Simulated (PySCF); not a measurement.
PySCF input file for Ga(Cp) (C₅H₅Ga), SMILES [Ga+].c1cc[cH-]c1 (of its parts, which are bonded in the computed structure), neutral, multiplicity 1, B3LYP/pcSseg-1. Geometry optimised at TPSSh-D3(BJ)/def2-SVP. The isomer is the one that the SMILES or the coordinates give; other isomers of the formula were not compared.

```python
import numpy as np
from pyscf import gto, scf, dft
from pyscf.prop.nmr import rks as nmr

mol = gto.M(
    atom='''
    Ga   -0.00000000   -0.00000000   -1.12225682
    C    -0.71132819    0.97905926    0.99312177
    C     0.71132819    0.97905927    0.99312177
    C     1.15095319   -0.37396736    0.99312177
    C     0.00000001   -1.21018380    0.99312178
    C    -1.15095319   -0.37396736    0.99312178
    H    -1.35163676    1.86036840    0.99926164
    H     1.35163675    1.86036840    0.99926164
    H     2.18699422   -0.71059748    0.99926165
    H     0.00000001   -2.29954179    0.99926167
    H    -2.18699421   -0.71059750    0.99926166
    ''',
    basis='pcSseg-1',
    charge=0,
    spin=0,
    max_memory=1600,
    verbose=3,
)
mf = dft.RKS(mol, xc='b3lyp')
mf.grids.level = 3
mf.conv_tol = 1e-10
mf.max_cycle = 100
mf.kernel()
n = nmr.NMR(mf)
n.verbose = 2
n.max_cycle_cphf = 60
sigma = n.kernel()
print('atom   isotropic/ppm   span/ppm')
for i, s in enumerate(sigma):
    w = np.linalg.eigvalsh((s + s.T) / 2)
    print(f'{mol.atom_symbol(i):2s}{i + 1:3d} {w.mean():14.3f} {w[2] - w[0]:11.3f}')
```

Output:

```
converged SCF energy = -2118.23241593566
atom   isotropic/ppm   span/ppm
Ga  1       2530.971      43.335
C   2         66.444     161.057
C   3         66.444     161.057
C   4         66.444     161.055
C   5         66.446     161.061
C   6         66.444     161.055
H   7         25.320       8.270
H   8         25.320       8.270
H   9         25.320       8.270
H  10         25.320       8.270
H  11         25.320       8.270
```

The calculation finished and met its thresholds.

Cost: very roughly 60 core-seconds.
